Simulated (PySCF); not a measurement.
Q: Write Cartesian coordinates for `CC#C[C@H](F)C(F)F` as optimised with GFN2-xTB.

A: 
```xyz
13
C5H5F3 angstrom
C      2.6748   -0.5524   -0.3736
C      1.3345   -0.0267   -0.3252
C      0.2227    0.4218   -0.3208
C     -1.1332    0.9266   -0.2452
F     -1.3070    1.7299    0.8666
C     -2.1753   -0.2075   -0.1690
F     -2.4797   -0.6339   -1.4166
F     -1.7188   -1.2837    0.5020
H      3.3716    0.1776    0.0360
H      2.7318   -1.4689    0.2118
H      2.9495   -0.7687   -1.4050
H     -1.3744    1.5503   -1.1189
H     -3.1009    0.1362    0.3192
```

Orientation and origin are arbitrary. Atoms count from 1 in this order. The C–C distances run from 1.199 Å (C2≡C3, drawn triple) to 1.542 Å (C4–C6, drawn single), a spread of 0.343 Å. The C–F distances run from 1.348 Å (C6–F8, drawn single) to 1.383 Å (C4–F5, drawn single), a spread of 0.035 Å.

Bonds between heavy atoms (Å): C1–C2 1.441, C2≡C3 1.199, C3–C4 1.449, C4–F5 1.383, C4–C6 1.542, C6–F7 1.353, C6–F8 1.348.

Computed geometry: GFN2-xTB, gas phase.

Point group: C1 (no symmetry element, even within 0.4 Å). Not checked by GFN2-xTB frequencies. The numbers are those of one conformer (C3–C4–C6–F7 -85°).

Run time: the B3LYP/pcJ-1 indirect spin-spin coupling run behind this (13 atoms in its input) took 1.8 min on one thread (processor not recorded).
